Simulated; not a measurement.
All-electron atom: neutral copernicium in [Hg] 5f14 6p5.75 6d10 7s2 7p0.25 (fractional occupations, a model configuration).

Method: scalar-relativistic Kohn-Sham, PBE, spin-polarised, spherical densities, finite nucleus; open shells are filled with parallel spins first (spin-orbit coupling, left out, can overturn this in heavy ions); Fermi nuclear charge, rms radius 6.07 fm (estimated from 0.836 A^(1/3) + 0.57 fm); computed with a radial shooting solver on a logarithmic mesh with Libxc functionals.

Energy parts (eV):
total: -1276445.77
kinetic: 1689022.85
electron-nucleus: -3401671.21
Hartree: 454776.78
exchange-correlation: -18574.19

Orbitals (lengths in bohr, moments of r in powers of bohr; r(max) is where P^2 peaks):
orbital,occ.,eigenvalue (eV),r(max)
1s up,1,-192148.9,0.005271
1s down,1,-192148.9,0.005271
2s up,1,-39111.11,0.03430
2s down,1,-39111.10,0.03430
2p up,3,-29389.63,0.03185
2p down,3,-29389.61,0.03185
3s up,1,-10476.30,0.09934
3s down,1,-10476.28,0.09934
3p up,3,-7882.833,0.1079
3p down,3,-7882.819,0.1079
3d up,5,-6306.445,0.08951
3d down,5,-6306.431,0.08951
4s up,1,-2986.793,0.2203
4s down,1,-2986.773,0.2203
4p up,3,-2147.705,0.2467
4p down,3,-2147.685,0.2467
4d up,5,-1547.974,0.2495
4d down,5,-1547.952,0.2495
4f up,7,-991.1470,0.2103
4f down,7,-991.1262,0.2103
5s up,1,-770.7484,0.4391
5s down,1,-770.7062,0.4391
5p up,3,-491.8137,0.5034
5p down,3,-491.7768,0.5034
5d up,5,-273.7540,0.5537
5d down,5,-273.7073,0.5537
6s up,1,-137.4213,0.8713
6s down,1,-137.2413,0.8711
5f up,7,-74.4161,0.6125
5f down,7,-74.3304,0.6124
6p up,3,-62.7923,1.060
6p down,2.75,-62.5915,1.060
7s up,1,-10.1142,2.054
7s down,1,-10.0143,2.053
6d up,5,-9.3319,1.385
6d down,5,-9.1923,1.386
7p up,0.25,-1.3593,3.405

The highest occupied level is 7p up at -1.359 eV. Spin moment in Bohr magnetons: 0.5. The density falls to 0.001 e/bohr^3 at r = 4.35 bohr. The spin density at the nucleus is -17.31 e/bohr^3 (1s -3.20, 2s 1.31, 3s 1.34, 4s 0.53, 5s 1.34, 6s -12.76, 7s -5.86). Summed over all electrons, <r^2> = 82.98 bohr^2, which gives a Langevin (diamagnetic) susceptibility term of -65.7 x 10^-6 cm^3/mol. The electron density at the nucleus is 4.054e+07 e/bohr^3 (large components only).

Time and hardware: the run behind this needed 0.41 s of wall time on one thread (processor not recorded).
